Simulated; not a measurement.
Gas-phase reaction R1 + R2 → P1, each structure at its B3LYP-D3(BJ)/def2-TZVP stationary point, reached from a drawn start (curvature not checked).
R1: H2O3Ti (SMILES [O]=[Ti]([OH])[OH]), charge 0, multiplicity 1.
P1, H4O4Ti (SMILES [OH][Ti]([OH])([OH])[OH]) (charge 0, multiplicity 1):
```json
[
 {"atom": "Ti", "x (Å)": "0.0000", "y (Å)": "0.0000", "z (Å)": "0.0000"},
 {"atom": "O", "x (Å)": "1.1796", "y (Å)": "0.8770", "z (Å)": "1.0605"},
 {"atom": "H", "x (Å)": "2.1388", "y (Å)": "0.9135", "z (Å)": "1.0167"},
 {"atom": "O", "x (Å)": "0.8770", "y (Å)": "-1.1797", "z (Å)": "-1.0605"},
 {"atom": "H", "x (Å)": "0.9135", "y (Å)": "-2.1388", "z (Å)": "-1.0167"},
 {"atom": "O", "x (Å)": "-0.8771", "y (Å)": "1.1797", "z (Å)": "-1.0605"},
 {"atom": "H", "x (Å)": "-0.9134", "y (Å)": "2.1388", "z (Å)": "-1.0168"},
 {"atom": "O", "x (Å)": "-1.1797", "y (Å)": "-0.8771", "z (Å)": "1.0605"},
 {"atom": "H", "x (Å)": "-2.1388", "y (Å)": "-0.9135", "z (Å)": "1.0168"}
]
```
R2, H2O (SMILES O) (charge 0, multiplicity 1, Z-matrix in Å and degrees):
```
O
H 1 0.9627
H 1 0.9627 2 105.24
```

P less R. No zero-point or thermal terms; no spin–orbit coupling. One arrangement of each flexible species, with no search for the lowest.

Correlated levels freeze the cores.

The values were computed with an electronic-structure code (Gaussian orbitals). Each number belongs to the level named beside it.

Predict the reaction energy from B97M-V/def2-TZVPP.

-54.7 kcal/mol

Give the reaction energy at the level MP2/def2-SVP.

-35.5 kcal/mol

What is the computed reaction energy (SCS-MP2/def2-TZVPP)?

-39.5 kcal/mol

The program is a code for electronic structure.
